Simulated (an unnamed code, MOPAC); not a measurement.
Torsion H4–C1–B2–Br3 in CH4BBr (SMILES CBBr); at each angle all else is relaxed with GFN2-xTB, and the levels are single points there.
Geometry at 0° (charge 0, multiplicity 1):
```xyz
7

C     -0.73900    -0.07537    -0.04808
B      0.64656     0.53166     0.36570
Br     1.42357     1.91531    -0.61131
H     -1.18430     0.37756    -0.93209
H     -1.45709     0.01323     0.76893
H     -0.64961    -1.14735    -0.23244
H      1.23205     0.13249     1.30085
```
Energies count from the point at 0°.

Frozen-core correlation. Filled d and f shells under p-block atoms count as core. CBS: X⁻³ extrapolation of the correlation energy, Hartree–Fock from the larger set. The state reached by PM3 isn't checked.

The values were computed with the unnamed code; MOPAC for PM3 (differences of heats of formation). Each number belongs to the level named beside it.

Energies in kcal/mol.

```
dihedral (°)    PM3  SVWN5/def2-TZVPP  r2SCAN/def2-TZVPP  MP2/CBS(cc-pVTZ, cc-pVQZ) + ΔCCSD(T)/cc-pVTZ
------------  -----  ----------------  -----------------  --------------------------------------------
0              0.00              0.00               0.00                                          0.00
20            -0.05              0.08               0.07                                          0.06
40            -0.03              0.32               0.27                                          0.26
60             0.02              0.45               0.39                                          0.38
80            -0.04              0.28               0.23                                          0.22
100           -0.05              0.08               0.06                                          0.05
120            0.00              0.00               0.00                                          0.00
```
